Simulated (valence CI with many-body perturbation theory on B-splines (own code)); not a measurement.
# Cn73+: what the settings do

Computed by valence CI with perturbative core correlation (CI+MBPT): three valence electrons over a frozen Dirac-Fock core [Kr], a basis of 6 s, 6 p, 5 d, 5 f, 1 g functions for each j, with the one-electron correlation potential Σ1, the two-electron term Σ2, the three-electron term Σ3, Breit, model QED; selected CI, second order for the rest, scaled by the run's own slope (own B-spline code, finite nucleus).

No measured spectrum was set against this ion. As an estimate, large intervals hold to a few tenths of a per cent, small ones and those within an open d or f shell to about a per cent. The list stops below the first excitations out of the core. Only levels of the ground parity were solved; by the run's estimate the other parity begins above the list, which can be wrong where configurations are misplaced. The start configuration was taken from a lighter ion of the sequence.

The reference run has the lowest level (4d3/2^3) J=3/2 and an ionisation energy of 5688.14 eV. Its largest variational space holds 2174 state functions.

Levels are named by their leading jj configuration (3d3/2^4 stands for four electrons in 3d with j = 3/2), which in mixed levels can hold well under half, so a name can repeat and another be missing. Letters in brackets count levels of one name in rising energy.

Changed runs:
A. size limit of the variational space 10000 → 6000
B. hole-hole ladder in Σ2 on → off
C. core polarisation of operators on → off
D. scale of Σ1 1 → 3 (bad on purpose)

Excitation energies of the reference run in cm⁻¹, and shifts in cm⁻¹:

```tsv
Level	Reference	A	B	C	D
(4d3/2^2 4d5/2) J=5/2 [a]	1241710	0	-2407	0	+5022
(4d3/2^2 4d5/2) J=3/2	1271330	0	-1627	0	+5025
(4d3/2^2 4d5/2) J=9/2	1298750	0	-3709	0	+5029
(4d3/2^2 4d5/2) J=1/2	1303770	0	-534	0	+5025
(4d3/2^2 4d5/2) J=7/2	1303790	0	-2477	0	+5034
(4d3/2^2 4d5/2) J=5/2 [b]	1443780	0	+2018	0	+5054
Ionisation energy (eV)	5688.14	0	-0.50	0	+6.73
```

No effect on these energies: A, C.

Time and hardware: 5 timed runs behind this took 24 to 27 s of wall time each (median 27 s), on one thread of Intel Xeon Platinum 8488C (Sapphire Rapids). The hosts were shared with other jobs, which can slow a run.
